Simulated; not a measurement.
# Cost against result

The pair of K⁺ (SMILES [K+], atom 1) and CH2F2 (SMILES FCF, atoms 2–6), both closed shells, in one local arrangement (a lower one may exist), relaxed at PBE0-D4/def2-TZVP:

K1  (-0.016, 0.022, -2.751)
F2  (-0.443, 0.996, -0.172)
C3  (0.004, -0.005, 0.646)
F4  (0.441, -0.994, -0.193)
H5  (0.845, 0.362, 1.233)
H6  (-0.830, -0.382, 1.237)
(Å)

Interaction energies are counterpoise-corrected; the time is that of the whole pair.

Computed with an electronic-structure code (basis: as named in each row); correlated methods freeze the cores. The outer core shell of Li, Na, Mg and K is correlated. The def2 sets are not built for correlating such inner shells, so the correlated values are less sure here. B3LYP uses VWN-RPA correlation. Extrapolation: Hartree–Fock as exp(−7.88 √X), correlation as X^−2.97.

Times are rough, for one single point on 4 threads of a shared host (Arm Neoverse V1).

The estimate by CCSD(T) at an estimated basis limit (MP2 extrapolated from triple and quadruple zeta, plus CCSD(T) − MP2 in triple zeta) is -60.2 kJ/mol.

```
   method        basis  time (s)  interaction energy (kJ/mol)  method less estimate
       HF       STO-3G   under 1                        -45.2                  15.1
   PBE-D4       STO-3G   under 1                        -69.5                  -9.3
    SPW92     def2-SVP   under 1                        -67.2                  -6.9
   PBE-D4     def2-SVP   under 1                        -59.0                   1.3
 B3LYP-D4        6-31G   under 1                        -68.0                  -7.8
  PBE0-D4     def2-SVP   under 1                        -61.2                  -1.0
  CCSD(T)     def2-SVP         2                        -57.4                   2.8
revPBE-D4  def2-TZVPPD         2                        -50.8                   9.5
   PBE-D4  def2-TZVPPD         2                        -55.8                   4.4
  BLYP-D4  def2-TZVPPD         2                        -55.2                   5.0
  PBE0-D4  def2-TZVPPD         2                        -58.0                   2.2
 HSE06-D4  def2-TZVPPD         2                        -58.0                   2.3
 B3LYP-D4  def2-TZVPPD         2                        -58.6                   1.6
r2SCAN-D4  def2-TZVPPD         4                        -57.8                   2.4
   B2PLYP  def2-TZVPPD         4                        -57.2                   3.1
  wB97M-V     def2-SVP         4                        -63.0                  -2.8
  wB97X-V  def2-TZVPPD         6                        -59.6                   0.6
  wB97M-V  def2-TZVPPD         8                        -59.5                   0.7
      MP2  def2-QZVPPD         8                        -59.3                   0.9
   B97M-V  def2-TZVPPD         9                        -57.8                   2.4
  CCSD(T)  def2-TZVPPD        49                        -57.1                   3.2
```

No T1 diagnostic of these runs exceeds 0.013.
